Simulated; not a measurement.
A set of 12 reactions (ligand exchange), with CCSD(T)/CBS values in kJ/mol:

```csv
reaction,ΔE
`C[SiH2]B(F)S` + `OC(F)F` → `C[SiH2]OC(F)F` + `FBS`,-106.8
`ClB[CH2][SnH3]` + `C[SiH2]N` → `C[SiH2][NH][SnH3]` + `CBCl`,1.0
`[SiH3][O][Mg][N]([SiH3])[SiH3]` + HCl → `[SiH3][N]([SiH3])[Mg][Cl]` + `O[SiH3]`,-38.4
`CB(Cl)OC(C)=O` + `O[SiH3]` → `CB(Cl)O[SiH3]` + `CC(=O)O`,-41.1
`C[SiH2][Al]([F])[Cl]` + CH₃SH → `C[S][Al]([F])[Cl]` + `C[SiH3]`,-97.5
`O[SiH2]O[SiH](F)F` + `[OH][AlH2]` → `O[SiH2][O][AlH2]` + `O[SiH](F)F`,-5.0
`[OH][Hf]([Cl])([Cl])[Cl]` + HBr → `[Cl][Hf]([Cl])([Cl])[Br]` + H₂O,-22.5
`CS[Si]SC` + `O[SiH3]` → `CS[Si]O[SiH3]` + CH₃SH,-57.4
`[NH2][AlH][SiH](F)[SiH3]` + CH₃OH → `CO[SiH](F)[SiH3]` + `[NH2][AlH2]`,-110.2
`O[B](F)[InH2]` + NH₃ → `NB(O)F` + `[InH3]`,-108.5
`O=C[SiH](O)Cl` + `O[SiH](O)S` → `O[SiH](O)S[SiH](O)Cl` + `C=O`,-90.5
`C[O][GeH]([SH])[Cl]` + CH₃NH₂ → `C[NH][GeH]([Cl])[O]C` + H₂S,31.2
```

Isolated molecules relaxed with PBE0-D4/def2-TZVP; ΔE leaves out vibrations. CCSD(T)/CBS is the MP2 limit (def2-TZVPP, def2-QZVPP) plus CCSD(T) − MP2 in def2-TZVPP, frozen cores. This one scheme is used for every species. DFT in def2-TZVPP. B3LYP here is the variant with VWN-RPA as its local correlation; programs differ in this. Elements past krypton have def2 core potentials. For Br, Ge, Hf, In, Mg, Sn outer-core shells are correlated without core-valence functions, which leaves a few kJ/mol of doubt a bond. Scalar relativity is left out up to krypton. One conformer a species, not always the lowest.

Problem. Give the mean, mean absolute and largest difference (level minus CCSD(T)/CBS, kJ/mol) for: PBE-D4, ωB97X-V, ωB97M-V, B2PLYP, r2SCAN, B3LYP, HF/def2-TZVPP, SCS-MP2/def2-TZVPP, CCSD/def2-TZVPP, CCSD(T)/def2-TZVPP, HF/def2-QZVPP, MP2/def2-QZVPP, HF/CBS(def2), CCSD/CBS(def2). (Estimate.)

Solution. The program gave:
| level | mean | mean absolute | largest |
| --- | --- | --- | --- |
| PBE-D4 | 7.7 | 9.8 | 23.9 |
| ωB97X-V | -0.7 | 4.6 | 13.9 |
| ωB97M-V | -1.7 | 4.3 | 10.6 |
| B2PLYP | -1.2 | 4.3 | 8.1 |
| r2SCAN | 0.7 | 4.4 | -10.5 |
| B3LYP | 0.8 | 6.1 | 14.5 |
| HF/def2-TZVPP | -10.7 | 13.8 | -31.0 |
| SCS-MP2/def2-TZVPP | -3.3 | 4.2 | -11.8 |
| CCSD/def2-TZVPP | -1.5 | 4.1 | -11.3 |
| CCSD(T)/def2-TZVPP | -0.2 | 2.2 | 5.2 |
| HF/def2-QZVPP | -11.1 | 14.2 | -33.3 |
| MP2/def2-QZVPP | -2.8 | 3.7 | -9.6 |
| HF/CBS(def2) | -11.2 | 14.2 | -33.7 |
| CCSD/CBS(def2) | -1.3 | 2.1 | -6.6 |

The largest T1 diagnostic in the set is 0.015, for `C=O` (customary mark 0.02).

CCSD(T)/CBS is a level of theory with its own doubt, and the functionals carry their triple-zeta basis error, so these figures describe this set and don't rank the functionals.

Wall times of runs on species here (2 to 15 atoms): PBE-D4/def2-TZVPP single point (45 runs), 0.2 to 14 s each on 2 to 4 threads, plus one NVIDIA H100 GPU for 4 of the runs; wB97X-V/def2-TZVPP single point (45 runs), 0.45 to 28 s each on 2 to 4 threads, plus one NVIDIA H100 GPU for 4 of the runs; MP2/def2-QZVPP single point (32 runs), 3.2 to 32 s each on 2 to 4 threads, plus one NVIDIA H100 GPU for 5 of the runs; PBE0-D4/def2-TZVP vibrational analysis (34 runs), 0.8 s to 2.9 min each on 2 to 4 threads, plus one NVIDIA H100 GPU for one of the runs. They ran on various AMD EPYC, Arm Neoverse and Intel Xeon processors (where recorded). Some hosts and some GPUs were shared, and the program was a development build.
